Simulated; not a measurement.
A set of 12 reactions (ligand exchange), with CCSD(T)/CBS values in kJ/mol:

```
                                                                      reaction      ΔE
               `[NH2][Zn][CH2]C=O` + `O[SiH3]` → `[NH2][Zn][O][SiH3]` + `CC=O`   -62.1
                `CO[CH2][AlH][SiH3]` + `CSBO` → `CSBO[SiH3]` + `CO[CH2][AlH2]`   -85.7
           `[SH][Sn]([SH])([Cl])[Cl]` + H₂S → `[SH][Sn]([SH])([SH])[Cl]` + HCl    21.8
`[SiH3]/N=C/Cl` + `[NH2][Al]([NH2])[F]` → `[NH2][Al]([F])[NH][SiH3]` + `N=CCl`   -12.0
                     `CC1([SiH3])BO1` + `COB(O)O` → `COB(O)O[SiH3]` + `CC1BO1`   -83.8
                  `CO[SiH]([SiH3])S` + `O[Si]O` → `O[Si]O[SiH3]` + `CO[SiH2]S`   -88.6
                      `[SiH3][O][AlH][Br]` + H₂S → `[SH][AlH][Br]` + `O[SiH3]`    46.7
          `[SiH3]SS` + `C[O][Ga]([OH])[Br]` → `C[O][Ga]([Br])[O][SiH3]` + `SS`   -41.1
                         `NC([SiH3])[SeH]` + `OPO` → `OP(O)[SeH]` + `NC[SiH3]`   -69.3
                    `[F][AlH][O][SiH3]` + CH₃NH₂ → `C[NH][AlH][O][SiH3]` + H–F    92.7
                         `C[BH][AlH][OH]` + `C[SeH]` → `C[Se][AlH][OH]` + `BC`  -154.1
                           `C=C=C(C)BCl` + `O[SiH3]` → `[SiH3]OBCl` + `C=C=CC`  -101.0
```

Isolated molecules relaxed with PBE0-D4/def2-TZVP; ΔE leaves out vibrations. CCSD(T)/CBS is the MP2 limit (def2-TZVPP, def2-QZVPP) plus CCSD(T) − MP2 in def2-TZVPP, frozen cores. This one scheme is used for every species. DFT in def2-TZVPP. Elements past krypton have def2 core potentials. For Br, Ga, Se, Sn outer-core shells are correlated without core-valence functions, which leaves a few kJ/mol of doubt a bond. Scalar relativity is left out up to krypton. One conformer a species, not always the lowest.

Problem. Give the mean, mean absolute and largest difference (level minus CCSD(T)/CBS, kJ/mol) for: PBE-D4, r2SCAN-D4, PBE0-D4, ωB97X-V, ωB97M-V, r2SCAN, PBE0, HF/def2-TZVPP, SCS-MP2/def2-TZVPP, CCSD(T)/def2-TZVPP, HF/def2-QZVPP, SCS-MP2/def2-QZVPP, MP2/CBS(def2), CCSD/CBS(def2). (Best estimate.)

Solution. The calculation gave: 
```json
{"level": "PBE-D4", "mean": "8.1", "mean absolute": "12.9", "largest": "30.3"}
{"level": "r2SCAN-D4", "mean": "1.9", "mean absolute": "4.8", "largest": "-13.5"}
{"level": "PBE0-D4", "mean": "4.8", "mean absolute": "8.5", "largest": "21.3"}
{"level": "ωB97X-V", "mean": "1.4", "mean absolute": "2.0", "largest": "6.6"}
{"level": "ωB97M-V", "mean": "0.5", "mean absolute": "1.9", "largest": "6.1"}
{"level": "r2SCAN", "mean": "1.9", "mean absolute": "4.9", "largest": "-14.1"}
{"level": "PBE0", "mean": "4.9", "mean absolute": "8.2", "largest": "20.9"}
{"level": "HF/def2-TZVPP", "mean": "-8.5", "mean absolute": "15.9", "largest": "-32.0"}
{"level": "SCS-MP2/def2-TZVPP", "mean": "-2.2", "mean absolute": "5.1", "largest": "-13.7"}
{"level": "CCSD(T)/def2-TZVPP", "mean": "0.6", "mean absolute": "2.2", "largest": "6.2"}
{"level": "HF/def2-QZVPP", "mean": "-9.2", "mean absolute": "17.5", "largest": "-34.8"}
{"level": "SCS-MP2/def2-QZVPP", "mean": "-2.7", "mean absolute": "5.3", "largest": "-14.6"}
{"level": "MP2/CBS(def2)", "mean": "-1.4", "mean absolute": "4.2", "largest": "-11.7"}
{"level": "CCSD/CBS(def2)", "mean": "-1.2", "mean absolute": "2.6", "largest": "-4.5"}
```

The largest T1 diagnostic in the set is 0.016, for `[NH2][Zn][CH2]C=O` (customary mark 0.02).

CCSD(T)/CBS is a level of theory with its own doubt, and the functionals carry their triple-zeta basis error, so these figures describe this set and don't rank the functionals.

Wall-clock times of runs on species here (2 to 14 atoms): PBE-D4/def2-TZVPP single point (45 runs), 0.2 to 14 s each on 2 to 4 threads, plus one NVIDIA H100 GPU for 2 of the runs; r2SCAN-D4/def2-TZVPP single point (45 runs), 0.45 to 18 s each on 2 to 4 threads, plus one NVIDIA H100 GPU for 2 of the runs; B97M-V/def2-TZVPP single point (37 runs), 0.45 to 26 s each on 2 to 4 threads, plus one NVIDIA H100 GPU for one of the runs; CCSD(T)/def2-QZVPP single point (11 runs), 0.75 s to 2.1 min each on 2 threads, plus one NVIDIA H100 GPU for 6 of the runs; CCSD(T)/def2-TZVPP single point (43 runs), 0.25 s to 18 min each on 2 to 4 threads, plus one NVIDIA H100 GPU for 8 of the runs; PBE0-D4/def2-TZVP vibrational analysis (36 runs), 1.2 s to 10 min each on 2 to 4 threads, plus one NVIDIA H100 GPU for 2 of the runs. They ran on various AMD EPYC, Arm Neoverse and Intel Xeon processors (where recorded). Some hosts and some GPUs were shared, and the program was a development build.
